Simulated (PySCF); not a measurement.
CH$_{4}$F$_{2}$O$_{2}$Si (SMILES CO[Si](O)(F)F), singlet, at a GFN2-xTB geometry; B3LYP/6-31G, IEF-PCM(methanol) run with PySCF.

Input for PySCF:
```python
from pyscf import gto, scf, dft, solvent

mol = gto.M(
    atom='''
C    -2.18619586   -0.81119345    0.31827977
O    -1.22506704    0.19565229    0.12834127
Si    0.35272711    0.13461466   -0.03637448
O     1.06846503   -0.79930831    1.05421081
F     0.82156457    1.64830747    0.04849135
F     0.81683687   -0.32382187   -1.49682571
H    -1.91666339   -1.44593457    1.16298443
H    -2.27518101   -1.42675414   -0.57847466
H    -3.13705377   -0.31763881    0.51820291
H     2.01509671   -0.91823935    1.07144382
''',
    basis='6-31g',
    verbose=4,
)

mf = dft.RKS(mol)
mf.xc = 'b3lyp'
mf = mf.PCM()
mf.with_solvent.method = 'IEF-PCM'
mf.with_solvent.eps = 32.613
mf.with_solvent.vdw_scale = 1.4
mf.kernel()
mf.analyze()
```

It wrote (shortened):

```
PySCF version 2.14.0

[INPUT] verbose = 4
[INPUT] num. atoms = 10
[INPUT] num. electrons = 58
[INPUT] charge = 0
[INPUT] spin (= nelec alpha-beta = 2S) = 0
[INPUT] symmetry False subgroup None
[INPUT] Mole.unit = angstrom
[INPUT] Symbol           X                Y                Z      unit          X                Y                Z       unit  Magmom
[INPUT]  1 C     -2.186195860000  -0.811193450000   0.318279770000 AA   -4.131311430058  -1.532933454541   0.601461596290 Bohr   0.0
[INPUT]  2 O     -1.225067040000   0.195652290000   0.128341270000 AA   -2.315041189832   0.369729243744   0.242529850779 Bohr   0.0
[INPUT]  3 Si     0.352727110000   0.134614660000  -0.036374480000 AA    0.666557634609   0.254384839751  -0.068737805123 Bohr   0.0
[INPUT]  4 O      1.068465030000  -0.799308310000   1.054210810000 AA    2.019106280375  -1.510473794989   1.992169708456 Bohr   0.0
[INPUT]  5 F      0.821564570000   1.648307470000   0.048491350000 AA    1.552532030946   3.114849687375   0.091635370910 Bohr   0.0
[INPUT]  6 F      0.816836870000  -0.323821870000  -1.496825710000 AA    1.543597972747  -0.611934647445  -2.828590648108 Bohr   0.0
[INPUT]  7 H     -1.916663390000  -1.445934570000   1.162984430000 AA   -3.621968880080  -2.732420331341   2.197722059833 Bohr   0.0
[INPUT]  8 H     -2.275181010000  -1.426754140000  -0.578474660000 AA   -4.299468992711  -2.696174571689  -1.093158677401 Bohr   0.0
[INPUT]  9 H     -3.137053770000  -0.317638810000   0.518202910000 AA   -5.928172463334  -0.600250357433   0.979261576853 Bohr   0.0
[INPUT] 10 H      2.015096710000  -0.918239350000   1.071443820000 AA    3.807980896412  -1.735220888299   2.024735377658 Bohr   0.0

nuclear repulsion = 350.015033868664
number of shells = 40
number of NR pGTOs = 172
number of NR cGTOs = 66
basis = 6-31g
ecp = {}

******** <class 'pyscf.solvent._attach_solvent.PCMRKS'> ********
method = PCMRKS
initial guess = minao
damping factor = 0
level_shift factor = 0
DIIS = <class 'pyscf.scf.diis.CDIIS'>
diis_start_cycle = 1
diis_space = 8
diis_damp = 0
SCF conv_tol = 1e-09
SCF conv_tol_grad = None
SCF max_cycles = 50
direct_scf = True
direct_scf_tol = 1e-13
XC library pyscf.dft.libxc version 7.1.2
    S. Lehtola, C. Steigemann, M. J. T. Oliveira, and M. A. L. Marques,  SoftwareX 7, 1–5 (2018)
XC functionals = b3lyp
    P. J. Stephens, F. J. Devlin, C. F. Chabalowski, and M. J. Frisch,  J. Phys. Chem. 98, 11623 (1994)
radial grids:
    Treutler-Ahlrichs [JCP 102, 346 (1995); DOI:10.1063/1.469408] (M4) radial grids

becke partition: Becke, JCP 88, 2547 (1988); DOI:10.1063/1.454033
pruning grids: <function nwchem_prune>
grids dens level: 3
symmetrized grids: False
atomic radii adjust function: <function treutler_atomic_radii_adjust>
small_rho_cutoff = 0
******** <class 'pyscf.solvent.pcm.PCM'> (In testing) ********

WARN: PCM is an experimental feature. It is still in testing.
Features and APIs may be changed in the future.

lebedev_order = 29 (302 grids per sphere)
eps = 32.613
frozen = False
Set gradient conv threshold to 3.16228e-05
Initial guess from minao.
tot grids = 129224
PCM E_diel = -0.000228797685189602
Solvent Energy = -0.000228797685189602
init E= -680.973961395632
  HOMO = -0.375053578405822  LUMO = -0.0305255679233074  gap/eV = 9.37508
PCM E_diel = -0.0138328429930472
Solvent Energy = -0.0138328429930472
cycle= 1 E= -679.89542115565  delta_E= 1.08  |g|= 1.18  |ddm|= 2.96
  HOMO = -0.200994380130692  LUMO = 0.0452759917430097  gap/eV = 6.70136
PCM E_diel = -0.0063061790043069
Solvent Energy = -0.0063061790043069
cycle= 2 E= -679.654627852791  delta_E= 0.241  |g|= 1.68  |ddm|= 2.18
  HOMO = -0.328803065997362  LUMO = 0.00277718102715818  gap/eV = 9.02276
PCM E_diel = -0.00951280090459613
Solvent Energy = -0.00951280090459613
cycle= 3 E= -680.149925414372  delta_E= -0.495  |g|= 0.0797  |ddm|= 1.25
  HOMO = -0.318973975845364  LUMO = 0.0075355844384668  gap/eV = 8.88478
PCM E_diel = -0.00951185701420122
Solvent Energy = -0.00951185701420122
cycle= 4 E= -680.150642784628  delta_E= -0.000717  |g|= 0.0522  |ddm|= 0.0936
  HOMO = -0.321717657353512  LUMO = 0.00866640129161489  gap/eV = 8.99021
PCM E_diel = -0.00947887679449093
Solvent Energy = -0.00947887679449093
cycle= 5 E= -680.151090420022  delta_E= -0.000448  |g|= 0.004  |ddm|= 0.0335
  HOMO = -0.321451704544653  LUMO = 0.0083889436331348  gap/eV = 8.97542
PCM E_diel = -0.0094794217141489
Solvent Energy = -0.0094794217141489
cycle= 6 E= -680.151093878514  delta_E= -3.46e-06  |g|= 0.00175  |ddm|= 0.00581
  HOMO = -0.321712982766142  LUMO = 0.0083232916467999  gap/eV = 8.98074
PCM E_diel = -0.00948472953256946
Solvent Energy = -0.00948472953256946
cycle= 7 E= -680.151094565796  delta_E= -6.87e-07  |g|= 0.000416  |ddm|= 0.00164
  HOMO = -0.321691664812497  LUMO = 0.00832283304934611  gap/eV = 8.98015
PCM E_diel = -0.00948287818810692
Solvent Energy = -0.00948287818810692
cycle= 8 E= -680.151094593556  delta_E= -2.78e-08  |g|= 0.000177  |ddm|= 0.000401
  HOMO = -0.321690831991856  LUMO = 0.00832956337218116  gap/eV = 8.98031
PCM E_diel = -0.00948296804106587
Solvent Energy = -0.00948296804106587
cycle= 9 E= -680.151094599798  delta_E= -6.24e-09  |g|= 1.06e-05  |ddm|= 0.00014
  HOMO = -0.321691232440906  LUMO = 0.00832858145978799  gap/eV = 8.98030
PCM E_diel = -0.00948299588464823
Solvent Energy = -0.00948299588464823
cycle= 10 E= -680.151094599812  delta_E= -1.39e-11  |g|= 8.6e-06  |ddm|= 1.45e-05
  HOMO = -0.321691804536649  LUMO = 0.00832856246798164  gap/eV = 8.98031
PCM E_diel = -0.00948299699188745
Solvent Energy = -0.00948299699188745
Extra cycle  E= -680.151094599795  delta_E= 1.68e-11  |g|= 1.36e-05  |ddm|= 1.42e-05
converged SCF energy = -680.151094599795
**** SCF Summaries ****
Total Energy =                        -680.151094599795442
Nuclear Repulsion Energy =             350.015033868664034
One-electron Energy =                -1636.568638252222627
Two-electron Energy =                  606.411992780755099
Two-electron Coulomb Energy =          672.695147678418948
DFT Exchange-Correlation Energy =      -66.283154897663820
HOMO-LUMO gap [eV] =                     8.980311601025070
**** MO energy ****
MO #1   energy= -66.3014739592667  occ= 2
MO #2   energy= -24.7043242643682  occ= 2
MO #3   energy= -24.7016142243308  occ= 2
MO #4   energy= -19.181271713113   occ= 2
MO #5   energy= -19.1741456899644  occ= 2
MO #6   energy= -10.244282643814   occ= 2
MO #7   energy= -5.45723794133985  occ= 2
MO #8   energy= -3.8159692796579   occ= 2
MO #9   energy= -3.81562574690557  occ= 2
MO #10  energy= -3.81501859534057  occ= 2
MO #11  energy= -1.23140083162061  occ= 2
MO #12  energy= -1.20425039077419  occ= 2
MO #13  energy= -1.07216684688017  occ= 2
MO #14  energy= -1.0532665466274   occ= 2
MO #15  energy= -0.726755631920772 occ= 2
MO #16  energy= -0.613901804617061 occ= 2
MO #17  energy= -0.550978246528197 occ= 2
MO #18  energy= -0.524318974610267 occ= 2
MO #19  energy= -0.509438651570056 occ= 2
MO #20  energy= -0.471529980184222 occ= 2
MO #21  energy= -0.466819234474833 occ= 2
MO #22  energy= -0.457557657304872 occ= 2
MO #23  energy= -0.446123089847306 occ= 2
MO #24  energy= -0.43299570087745  occ= 2
MO #25  energy= -0.422392414552798 occ= 2
MO #26  energy= -0.383407378598112 occ= 2
MO #27  energy= -0.367251102693821 occ= 2
MO #28  energy= -0.335577941784015 occ= 2
MO #29  energy= -0.321691804536649 occ= 2
MO #30  energy= 0.00832856246798164 occ= 0
MO #31  energy= 0.078451620759127  occ= 0
MO #32  energy= 0.0842727457757577 occ= 0
MO #33  energy= 0.102192430994996  occ= 0
MO #34  energy= 0.134186186688774  occ= 0
MO #35  energy= 0.159701452389587  occ= 0
MO #36  energy= 0.161970523665955  occ= 0
MO #37  energy= 0.188760126059807  occ= 0
 ** Mulliken pop on meta-lowdin orthogonal AOs  **
 ** Mulliken pop  **
 ** Mulliken atomic charges  **
charge of    0C =     -0.11473
charge of    1O =     -0.59048
charge of    2Si =      1.58726
charge of    3O =     -0.70532
charge of    4F =     -0.46463
charge of    5F =     -0.46759
charge of    6H =      0.12255
charge of    7H =      0.12226
charge of    8H =      0.13884
charge of    9H =      0.37185
Dipole moment(X, Y, Z, Debye): -0.07411, -2.99232,  1.26709
```
